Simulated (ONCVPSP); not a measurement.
**californium (Cf): ONCV pseudisation with PBE, fully relativistic reference atom.**

Cf, optimised norm-conserving Vanderbilt (ONCV), made with ONCVPSP 4.0.1 (PBE, fully relativistic). Core [Xe] 4f14 5d10, reference 5f10 6s2 6p6 7s1.5 7p0.5. Waves: 6s+7s: rc 1.95 bohr, ncon 4, nbas 8, qcut 5.4 1/bohr, 2 projectors; 6p+7p: rc 2.45 bohr, ncon 3, nbas 8, qcut 5.4 1/bohr, 2 projectors; d scattering state at 0.38 Ha: rc 2.50 bohr, ncon 5, nbas 9, qcut 3.8 1/bohr, 2 projectors, debl 2.9 Ha; 5f: rc 1.25 bohr, ncon 3, nbas 7, qcut 15.2 1/bohr, 3 projectors, debl 0.7 Ha. Local part: polynomial inside 0.85 bohr (lpopt 5, dvloc0 0 Ha). Core correction: Teter function, fcfact 2.5, rcfact 1.5.

Open shells are filled in proportion to 2j + 1.

In the d channel the program set the typed energies aside and used 0.050, 2.950 Ha (j = l + 1/2; the other j can differ).

All-electron outer shells of the reference configuration (PBE, scalar-relativistic, ld1.x):

```tsv
shell	level (eV)	outermost node (bohr)	outermost maximum (bohr)
5d	-127.37	0.39	0.71
6s	-57.26	0.69	1.18
6p	-25.09	0.79	1.44
5f	-5.00	0.38	0.87
7s	-4.56	1.56	3.25
7p	-1.29	2.04	4.97
```

Results:

```json
{
 "Cutoffs needed": "75 Ha and 87 Ha (the cutoffs (Ha) at which the residual kinetic energy of the hardest occupied pseudo-wave falls to 1 and 0.1 mHa per electron)",
 "Ghost test": "ghosts flagged at negative energy: s at -588.9 eV, p3/2 at -304.5 eV, d5/2 at -46.2 eV, p1/2 at -223.0 eV, d3/2 at -28.9 eV; GHOST(+) flagged for s at 113.6 eV; a true bound ghost makes a file unfit for plane-wave use",
 "Largest excitation error": "+1.4 meV (all-electron minus pseudo) for 5f10 6s2 6p6 7s0 7p0, out of 4 test configurations",
 "rms error of d²Exc/dni dnj": "5.05 mHa without and 2.81 mHa with the model core"
}
```

Generation and tests took about 12 s on one core of a shared server CPU.
